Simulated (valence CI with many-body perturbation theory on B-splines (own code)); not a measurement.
## Hs LXXVIII: calculated level list

Calculated by valence CI with perturbative core correlation (CI+MBPT): three valence electrons over a frozen Dirac-Fock core [Ar] 3d10, radial functions for each j: 11 s, 11 p, 10 d, 8 f, 5 g, 2 h, with the one-electron correlation potential Σ1 (screened to all orders), the two-electron term Σ2, the three-electron term Σ3, Breit, model QED; selected single and double excitations, second order for the rest, scaled by the run's own slope (own B-spline code, finite nucleus).

No measured spectrum was set against this ion. As an estimate, large intervals hold to a few tenths of a per cent, small ones and those within an open d or f shell to about a per cent.

Levels 136 to 172 of 172, with energies above the lowest level, (4s^2 4p1/2) J=1/2. "Leading %" is the weight of the configuration and term that name the level; weights of strongly mixed levels are sums over their largest components and can fall short, so below about 35 % the name and the second component can differ from the true leading terms, or belong to a minority configuration. In the jj column 3d3/2^4 stands for four electrons in 3d with j = 3/2. Lifetimes count E1, E2, E3, M1 and M2 decay at the calculated energies, and are blank where another channel may lead or the interval is too uncertain; long ones can be off by a factor of two.

| No. | Configuration | Term | J | E (Ry) | Leading % | g | Lifetime | Leading jj |
| --- | --- | --- | --- | --- | --- | --- | --- | --- |
| 136 | 4s 4d 4f | 2P° | 3/2 | 203.52 | 34 | 1.273 | 39.0 fs | 4s 4d3/2 4f5/2 (96 %) |
| 137 | 4s 4d 4f | 4D° | 1/2 | 203.66 | 48 | 0.483 | 35.7 fs | 4s 4d3/2 4f5/2 (95 %) |
| 138 | 4s2 5p | 2P° | 1/2 | 204.82 | 99 | 0.660 | 26.0 fs | 4s^2 5p1/2 (99 %) |
| 139 | 4s 4d 4f | 4F° | 7/2 | 205.12 | 34 | 1.124 | 48.6 fs | 4s 4d3/2 4f7/2 (96 %) |
| 140 | 4s 4d 4f | 4G° | 9/2 | 205.15 | 31 | 1.141 | 43.9 fs | 4s 4d3/2 4f7/2 (97 %) |
| 141 | 4s 4d 4f | 4P° | 5/2 | 205.56 | 34 | 1.309 | 47.5 fs | 4s 4d3/2 4f7/2 (98 %) |
| 142 | 4s 4d 4f | 4H° | 11/2 | 205.90 | 52 | 1.123 | 42.7 fs | 4s 4d3/2 4f7/2 (93 %) |
| 143 | 4s 4d 4f | 2G° | 7/2 | 205.96 | 28 | 1.109 | 46.3 fs | 4s 4d3/2 4f7/2 (81 %) |
| 144 | 4s 4d 4f | 2H° | 9/2 | 206.19 | 58 | 0.965 | 45.8 fs | 4s 4d3/2 4f7/2 (93 %) |
| 145 | 4p 4d2 | 4D° | 7/2 | 206.31 | 31 | 1.211 | 109 fs | 4p1/2 4d5/2^2 (80 %) |
| 146 | 4p 4d2 | 2G° | 9/2 | 206.37 | 36 | 1.116 | 263 fs | 4p1/2 4d5/2^2 (94 %) |
| 147 | 4s 4d 4f | 2F° | 5/2 | 206.52 | 35 | 1.135 | 37.1 fs | 4s 4d3/2 4f7/2 (93 %) |
| 148 | 4p 4d2 | 2D° | 3/2 | 206.55 | 20 | 1.277 | 181 fs | 4p1/2 4d5/2^2 (85 %) |
| 149 | 4p 4d2 | 2F° | 5/2 | 206.68 | 38 | 1.079 | 272 fs | 4p1/2 4d5/2^2 (95 %) |
| 150 | 4s 4d 4f | 2P° | 3/2 | 206.97 | 38 | 1.142 | 39.0 fs | 4s 4d3/2 4f7/2 (80 %) |
| 151 | 4p 4d2 | 2P° | 1/2 | 207.73 | 69 | 0.647 | 276 fs | 4p1/2 4d5/2^2 (97 %) |
| 152 | 4s 4p 5s | 4P° | 1/2 | 210.46 | 84 | 2.330 | 12.6 fs | 4s 4p1/2 5s (100 %) |
| 153 | 4s 4p 5s | 4P° | 3/2 | 211.37 | 57 | 1.547 | 11.6 fs | 4s 4p1/2 5s (100 %) |
| 154 | 4s 4p 5s | 2P° | 1/2 | 212.08 | 94 | 0.758 | 12.9 fs | 4s 4p1/2 5s (100 %) |
| 155 | 4s 4d 4f | 4G° | 9/2 | 212.33 | 51 | 1.123 | 313 fs | 4s 4d5/2 4f5/2 (98 %) |
| 156 | 4s 4d 4f | 4G° | 7/2 | 212.36 | 32 | 1.117 | 289 fs | 4s 4d5/2 4f5/2 (98 %) |
| 157 | 4s 4d 4f | 4D° | 5/2 | 212.50 | 40 | 1.145 | 286 fs | 4s 4d5/2 4f5/2 (98 %) |
| 158 | 4s 4d 4f | 4D° | 3/2 | 212.81 | 46 | 1.135 | 277 fs | 4s 4d5/2 4f5/2 (99 %) |
| 159 | 4s 4d 4f | 2H° | 11/2 | 213.08 | 47 | 1.133 | 293 fs | 4s 4d5/2 4f5/2 (92 %) |
| 160 | 4s 4d 4f | 4P° | 1/2 | 213.10 | 80 | 2.128 | 286 fs | 4s 4d5/2 4f5/2 (99 %) |
| 161 | 4s 4d 4f | 2G° | 7/2 | 213.28 | 62 | 0.958 | 257 fs | 4s 4d5/2 4f5/2 (94 %) |
| 162 | 4s 4d 4f | 2F° | 5/2 | 213.62 | 54 | 0.943 | 273 fs | 4s 4d5/2 4f5/2 (98 %) |
| 163 | 4s 4d 4f | 2D° | 3/2 | 213.89 | 53 | 1.035 | 268 fs | 4s 4d5/2 4f5/2 (93 %) |
| 164 | 4s 4d 4f | 2H° | 9/2 | 214.03 | 68 | 0.943 | 249 fs | 4s 4d5/2 4f5/2 (95 %) |
| 165 | 4p 4d 4f | 4I | 9/2 | 214.26 | 59 | 0.804 | 4.70 ps | 4p1/2 4d3/2 4f5/2 (100 %) |
| 166 | 4s 4d 4f | 2P° | 1/2 | 214.37 | 71 | 0.629 | 254 fs | 4s 4d5/2 4f5/2 (97 %) |
| 167 | 4s 4d 4f | 4H° | 13/2 | 214.80 | 100 | 1.219 | 591 fs | 4s 4d5/2 4f7/2 (100 %) |
| 168 | 4s 4d 4f | 4F° | 9/2 | 215.20 | 63 | 1.237 | 426 fs | 4s 4d5/2 4f7/2 (99 %) |
| 169 | 4p 4d 4f | 4G | 5/2 | 215.38 | 42 | 0.785 | 244 fs | 4p1/2 4d3/2 4f5/2 (100 %) |
| 170 | 4p 4d 4f | 4H | 7/2 | 215.76 | 48 | 0.801 | 441 fs | 4p1/2 4d3/2 4f5/2 (99 %) |
| 171 | 4s 4d 4f | 2F° | 7/2 | 216.01 | 57 | 1.093 | 404 fs | 4s 4d5/2 4f7/2 (96 %) |
| 172 | 4p 4d 4f | 2D | 3/2 | 216.03 | 40 | 0.829 | 290 fs | 4p1/2 4d3/2 4f5/2 (99 %) |

Where two levels of one J and parity lie close, their mixing, g and order are uncertain.

Run time: the run behind this needed 84 s of wall time on one thread of AMD EPYC 7R43 (Zen 3). The host was shared with other jobs, which can slow a run.
